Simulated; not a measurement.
Gas-phase electronic energies from the program, PBE0-D4/def2-TZVP geometries. CCSD(T)/CBS is the MP2 limit (def2-TZVPP, def2-QZVPP) plus CCSD(T) − MP2 in def2-TZVPP, frozen cores. DFT in def2-TZVPP. B3LYP here is the variant with VWN-RPA as its local correlation; programs differ in this. Elements past krypton have def2 core potentials. For In, Te outer-core shells are correlated without core-valence functions, which leaves a few kJ/mol of doubt a bond. Each species was taken in one conformer, which may not be the lowest.

`[InH2][BH][TeH]` + `CC(C)(C)N` → `CC(C)(C)[NH][InH2]` + `B[TeH]`  (cleavage of the In–B bond)

CCSD(T)/CBS gives -5.0 kcal/mol.

Problem. Another level gave -2.6 kcal/mol. Which?
A. BLYP-D4/def2-TZVPP
B. r2SCAN-D4/def2-TZVPP
C. LC-ωPBE/def2-TZVPP
D. B3LYP-D4/def2-TZVPP

Solution. C. LC-ωPBE -2.6, B3LYP-D4 -4.9, r2SCAN-D4 -3.7, BLYP-D4 -6.1 kcal/mol.

Largest T1 diagnostic among the species: 0.016.

From BLYP to BHLYP (50 % exact exchange), in def2-TZVPP and without D4, ΔE moves by +0.9 kcal/mol. Leaving LDA and LC-ωPBE aside and taking each functional with its dispersion term where it has one, the values, not all of them listed here, spread over 4.2 kcal/mol, from BLYP-D4 to HSE06-D4. LDA lies −1.6 kcal/mol from PBE without D4. The D4 term adds −1.6 kcal/mol with B3LYP and −0.9 kcal/mol with PBE0; it sums over pairs of atoms, weighted by their polarisabilities, and B3LYP, whose exchange is more repulsive, gets the larger term.

CCSD(T)/CBS has its own doubt, a few kJ/mol and more with outer-core shells, so smaller differences from it don't rank the levels.

Wall-clock times of runs on species here (5 to 18 atoms): LC-wPBE/def2-TZVPP single point (3 runs), 1.1 to 4.8 s each on 2 threads, plus one NVIDIA H100 GPU for one of the runs; CCSD(T)/def2-QZVPP single point, 7.5 min on 2 threads. They ran on Arm Neoverse V1 or Arm Neoverse V2 (where recorded). Some hosts and some GPUs were shared, so the times are rough. The program was a development build.
